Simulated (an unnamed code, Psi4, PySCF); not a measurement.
C₆H₁₃ (SMILES [CH2]CCCCC), doublet, geometry from GFN2-xTB. Base run: MP2/6-31G* in PySCF.

Here is a job for PySCF.
```python
from pyscf import gto, scf, mp

mol = gto.Mole()
mol.atom = '''
    C    -2.984304   -0.660411   -0.049732
    C    -1.586006   -0.519152    0.380820
    C    -0.856917    0.603593   -0.400736
    C     0.570746    0.841247    0.087124
    C     1.520023   -0.318180   -0.207262
    C     2.954014    0.020342    0.182711
    H    -3.222592   -1.201581   -0.945144
    H    -3.760645   -0.081530    0.411675
    H    -1.537857   -0.272486    1.444345
    H    -1.046296   -1.453511    0.209286
    H    -0.845535    0.345375   -1.461446
    H    -1.430415    1.526169   -0.287782
    H     0.559206    1.035025    1.162456
    H     0.955250    1.739271   -0.404346
    H     1.480386   -0.553927   -1.273347
    H     1.202748   -1.205457    0.343196
    H     3.615865   -0.817095   -0.025815
    H     3.016011    0.250377    1.244287
    H     3.308535    0.884742   -0.374909
'''
mol.basis = '6-31g*'
mol.charge = 0
mol.spin = 1
mol.verbose = 4
mol.build()

mf = scf.UHF(mol)
mf.kernel()

pt = mp.MP2(mf)
pt.kernel()
print('E(MP2) = %.10f' % pt.e_tot)
```

The same geometry, method and basis name were run in the unnamed code and Psi4 and PySCF, at each program's defaults and at the settings that a row names. The base is PySCF at its defaults. Differences at the defaults can come from grids, fitting, cores and function types together.

```csv
code and settings,ΔE vs base (mEh),basis functions,E (Eh),SCF cycles
"PySCF, defaults (exact integrals, spherical functions, all electrons correlated)",0.000,110,-235.50189,12
"Psi4, defaults (density fitting with its default set, Cartesian functions, all electrons correlated)",-21.183,116,-235.52308,15
"unnamed code, defaults (factorised integrals, Cartesian functions, frozen core)",6.776,116,-235.49512,-
"PySCF, frozen core",14.534,110,-235.48736,12
"Psi4, exact integrals, spherical functions, frozen core",14.534,110,-235.48736,15
"unnamed code, high accuracy, frozen core, Cartesian functions as the basis file defines them",6.765,116,-235.49513,-
```

Open shells are given as the SCF converged; they aren't shown to be the lowest states, and a large step between rows can be another state.
